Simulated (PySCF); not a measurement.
The aim was a calculation of CBF2NO, singlet, geometry from GFN2-xTB with HF/6-31G, IEF-PCM(water) (PySCF).

Here is a job for PySCF.
```python
from pyscf import gto, scf, solvent

mol = gto.Mole()
mol.atom = '''
    B     0.497995   -0.392487    0.721870
    F     1.776533   -0.639011    0.862894
    F    -0.279599   -0.685537    1.740453
    N     0.004321    0.168513   -0.456687
    C    -0.761050    0.641157   -1.241672
    O    -1.428291    1.107105   -2.049078
'''
mol.basis = '6-31g'
mol.charge = 0
mol.spin = 0
mol.verbose = 4
mol.build()

mf = scf.RHF(mol)
mf.PCM()
mf.kernel()
```

It wrote (shortened):

```
PySCF version 2.14.0

[INPUT] verbose = 4
[INPUT] num. atoms = 6
[INPUT] num. electrons = 44
[INPUT] charge = 0
[INPUT] spin (= nelec alpha-beta = 2S) = 0
[INPUT] symmetry False subgroup None
[INPUT] Mole.unit = angstrom
[INPUT] Symbol           X                Y                Z      unit          X                Y                Z       unit  Magmom
[INPUT]  1 B      0.497995000000  -0.392487000000   0.721870000000 AA    0.941074161403  -0.741692937452   1.364136597540 Bohr   0.0
[INPUT]  2 F      1.776533000000  -0.639011000000   0.862894000000 AA    3.357160821252  -1.207555780584   1.630633334530 Bohr   0.0
[INPUT]  3 F     -0.279599000000  -0.685537000000   1.740453000000 AA   -0.528365534702  -1.295477178256   3.288979502678 Bohr   0.0
[INPUT]  4 N      0.004321000000   0.168513000000  -0.456687000000 AA    0.008165506584   0.318443418429  -0.863013354649 Bohr   0.0
[INPUT]  5 C     -0.761050000000   0.641157000000  -1.241672000000 AA   -1.438176067100   1.211611132848  -2.346420016541 Bohr   0.0
[INPUT]  6 O     -1.428291000000   1.107105000000  -2.049078000000 AA   -2.699078816181   2.092125241137  -3.872196227872 Bohr   0.0

nuclear repulsion = 196.016602887017
number of shells = 30
number of NR pGTOs = 132
number of NR cGTOs = 54
basis = 6-31g
ecp = {}

******** <class 'pyscf.scf.hf.RHF'> ********
method = RHF
initial guess = minao
damping factor = 0
level_shift factor = 0
DIIS = <class 'pyscf.scf.diis.CDIIS'>
diis_start_cycle = 1
diis_space = 8
diis_damp = 0
SCF conv_tol = 1e-09
SCF conv_tol_grad = None
SCF max_cycles = 50
direct_scf = True
direct_scf_tol = 1e-13
Set gradient conv threshold to 3.16228e-05
Initial guess from minao.
init E= -392.161923398442
  HOMO = -0.357084766925158  LUMO = 0.0843075323234865  gap/eV = 12.01090
cycle= 1 E= -390.595267015804  delta_E= 1.57  |g|= 0.829  |ddm|= 2.82
  HOMO = -0.497060205901362  LUMO = 0.057127252279964  gap/eV = 15.08021
cycle= 2 E= -390.692198223431  delta_E= -0.0969  |g|= 0.594  |ddm|= 1.08
  HOMO = -0.495504172972824  LUMO = 0.0918337276052652  gap/eV = 15.98228
cycle= 3 E= -390.754288552919  delta_E= -0.0621  |g|= 0.102  |ddm|= 0.445
  HOMO = -0.489339282270718  LUMO = 0.104208729898718  gap/eV = 16.15126
cycle= 4 E= -390.75633042382  delta_E= -0.00204  |g|= 0.0354  |ddm|= 0.0982
  HOMO = -0.486153451383159  LUMO = 0.107204853233666  gap/eV = 16.14610
cycle= 5 E= -390.756620340802  delta_E= -0.00029  |g|= 0.00553  |ddm|= 0.0348
  HOMO = -0.487705998752022  LUMO = 0.105883061725863  gap/eV = 16.15238
cycle= 6 E= -390.756632650989  delta_E= -1.23e-05  |g|= 0.00148  |ddm|= 0.00913
  HOMO = -0.487338036095033  LUMO = 0.105986646485873  gap/eV = 16.14519
cycle= 7 E= -390.756634189576  delta_E= -1.54e-06  |g|= 0.000746  |ddm|= 0.00287
  HOMO = -0.487404968248574  LUMO = 0.106030342006202  gap/eV = 16.14820
cycle= 8 E= -390.756634646482  delta_E= -4.57e-07  |g|= 0.00032  |ddm|= 0.00154
  HOMO = -0.487407565961095  LUMO = 0.106051817878964  gap/eV = 16.14885
cycle= 9 E= -390.756634765174  delta_E= -1.19e-07  |g|= 0.000152  |ddm|= 0.000791
  HOMO = -0.487409452692187  LUMO = 0.106059542054475  gap/eV = 16.14911
cycle= 10 E= -390.756634800076  delta_E= -3.49e-08  |g|= 3.73e-05  |ddm|= 0.000591
  HOMO = -0.4874122978336  LUMO = 0.106064235389284  gap/eV = 16.14932
cycle= 11 E= -390.756634801595  delta_E= -1.52e-09  |g|= 7.83e-06  |ddm|= 0.000137
  HOMO = -0.487413455486124  LUMO = 0.106063478156547  gap/eV = 16.14933
cycle= 12 E= -390.756634801637  delta_E= -4.17e-11  |g|= 1.82e-06  |ddm|= 2.31e-05
  HOMO = -0.487413379944883  LUMO = 0.106063710502926  gap/eV = 16.14933
Extra cycle  E= -390.756634801638  delta_E= -9.09e-13  |g|= 9.5e-07  |ddm|= 2.91e-06
converged SCF energy = -390.756634801638
```

Problem. What went wrong, and how is it mended?

Solution. mf.PCM() returns a new object, which wasn't kept. The run ends without an error, but with the wrong result: -390.75663 Eh against -390.76613 Eh for the correct input (5.96 kcal/mol). Mend: mf = mf.PCM().
```diff
 mf = scf.RHF(mol)
-mf.PCM()
+mf = mf.PCM()
+mf.with_solvent.method = 'IEF-PCM'
+mf.with_solvent.eps = 78.3553
 mf.kernel()
```
